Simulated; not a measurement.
An input meant for SiH2Me(vinyl) (C3H8Si) (charge 0, singlet).

```yaml
crystal:
  periodic: [false, false, false]
  atoms:
    - {symbol: Si, position_ang: [0.750660, 0.316371, 0.303386]}
    - {symbol: H, position_ang: [0.623830, 0.309202, 1.794726]}
    - {symbol: H, position_ang: [2.205173, 0.232150, -0.047481]}
    - {symbol: C, position_ang: [0.045953, 1.908539, -0.409838]}
    - {symbol: H, position_ang: [0.593810, 2.787554, -0.034237]}
    - {symbol: H, position_ang: [-1.014847, 2.023829, -0.137006]}
    - {symbol: H, position_ang: [0.116573, 1.912649, -1.509369]}
    - {symbol: C, position_ang: [-0.143848, -1.187137, -0.364415]}
    - {symbol: C, position_ang: [-0.823620, -2.059652, 0.396400]}
    - {symbol: H, position_ang: [-0.121704, -1.368760, -1.449815]}
    - {symbol: H, position_ang: [-0.887317, -1.947405, 1.486463]}
    - {symbol: H, position_ang: [-1.344654, -2.927339, -0.028814]}
basis:
  gaussian: {orbitals: def2-mTZVPP}
magnetization: {spin_polarized: true, initial_magnetization: 1}
hamiltonian: {xc: {name: B97}}
scf: {omitted_lower_state_checks: [starts]}
```

```sh
$ dft run in.yaml --threads 4 --pin off --events-out ev --progress --plain --max-ram 3916MiB
```

It prints (some lines left out):

```
Error: a molecule whose nuclei and cores have a total charge of 40 cannot have a net charge of 0 together with 1 unpaired electrons
```

In this input the number of unpaired electrons doesn't fit the electron count. The program refused the input.

The calculation behind this (12 atoms in its input) lasted 0.06 s of wall time on 4 threads of Intel Xeon at 2.5 GHz. The host was shared, so the time is rough. The program was a development build.
